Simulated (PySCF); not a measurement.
## PBE on Pa⁶²⁺ (protactinium, charge +62)

Configuration: [Ar] 3d10 4s1, 2S determinant. Computed with PySCF 2.14 in an uncontracted even-tempered set (18 s from 9.8 bohr⁻², ratio 2.5; 14 p from 13 bohr⁻², ratio 2.5; 7 d from 23 bohr⁻², ratio 2.5; 4 f from 56 bohr⁻², ratio 2.7; 4 g from 84 bohr⁻², ratio 2.7), with scalar relativity by spin-free X2C-1e.

```
Total energy                : -23886.43 hartree
One-electron energy         : -27299.45 hartree
Hartree (Coulomb) energy    : 3739.95 hartree
Exchange-correlation energy : -326.93 hartree
⟨S²⟩                        : 0.7500
⟨L²⟩                        : 0.000
Sum of ⟨r⟩                  : 3.297 bohr
Sum of ⟨r²⟩                 : 0.5466 bohr²
```

```
shell  electrons  mean orbital energy (eV)  rms radius, mean of both spins (bohr)
 1s α          1                 -116310.5                                 0.0155
 1s β          1                 -116307.9                                 0.0155
 2s α          1                  -24733.8                                 0.0628
 2s β          1                  -24732.5                                 0.0628
 2p α          3                  -21409.9                                 0.0589
 2p β          3                  -21408.7                                 0.0589
 3s α          1                   -8861.8                                  0.157
 3s β          1                   -8859.7                                  0.157
 3p α          3                   -7919.8                                  0.161
 3p β          3                   -7917.5                                  0.161
 3d α          5                   -7069.9                                  0.146
 3d β          5                   -7067.9                                  0.146
 4s α          1                   -4419.9                                  0.314
```

Spin-orbit coupling, which splits the p, d and f shells strongly at this Z, is absent.

Densities and radii are taken from the X2C orbitals without a picture-change correction, which distorts them close to the nucleus.
